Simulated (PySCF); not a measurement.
# A barrier at the coupled-cluster level

Start structure (CH4BCl2F, singlet), relaxed at PBE0-D4/def2-TZVP:

```xyz
9
angstrom
B 0.2824 1.4793 -1.2704
F 1.3751 0.8730 -1.6659
Cl -1.2233 1.1198 -2.0622
Cl 0.3737 2.6348 0.0255
H 0.6348 -1.0839 0.3219
C -0.1756 -1.2121 1.0395
H -0.8776 -0.3815 0.9660
H 0.2388 -1.2455 2.0466
H -0.6978 -2.1444 0.8278
```

The step: BCl₂F ([F][B]([Cl])[Cl]) + CH₄ → CH₃BCl₂ ([CH3][B]([Cl])[Cl]) + HF; bonds formed: B1–C6, F2–H5; bonds broken: B1–F2, H5–C6. Computed with PySCF 2.14 with density fitting (its default auxiliary sets; JK sets also for MP2 and CCSD(T)) (basis: def2-TZVPP and def2-QZVPP); correlated methods freeze the cores. Extrapolation: Hartree–Fock as exp(−7.88 √X), correlation as X^−2.97. Energies below are by CCSD(T) at an estimated basis limit (MP2 extrapolated from triple and quadruple zeta, plus CCSD(T) − MP2 in triple zeta).

Q: What are the electronic barrier and the energy of the step, from the start structure to the end structure? (Judge from chemistry; the value comes from the calculation.)

A: By the calculation: Barrier 248.1 kJ/mol; step energy 118.3 kJ/mol (uphill); reverse barrier, their difference, 129.8 kJ/mol. Barrier and step energy count from the start structure, the reverse barrier from the end structure.

The saddle point: One imaginary mode of 1172i cm⁻¹.
```csv
pair,start (Å),saddle (Å),end (Å)
B1–C6,3.58,1.72,1.55
F2–H5,2.89,1.15,0.92
B1–F2,1.31,1.60,2.91
H5–C6,1.09,1.40,3.36
```

Zero-point energy (harmonic, PBE0-D4): ZPE is 143.7 kJ/mol at the start and 136.2 kJ/mol at the saddle, so the barrier goes from 248.1 to 240.6 kJ/mol.

T1 diagnostic: at most 0.011. The start structure is not quite a true minimum (one mode of 42i cm⁻¹). The end structure is not quite a true minimum (one mode of 89i cm⁻¹).

Labels in which every atom is bracketed show which atoms are joined, not bond orders.

For scale, one of the runs: CCSD(T)/def2-TZVPP, 233 basis functions, launched by `OMP_NUM_THREADS=4 python run.py`. Time: 24 min of wall clock on 4 CPU threads of an Intel Xeon; the host was shared. Peak host memory: 4.8 GiB.
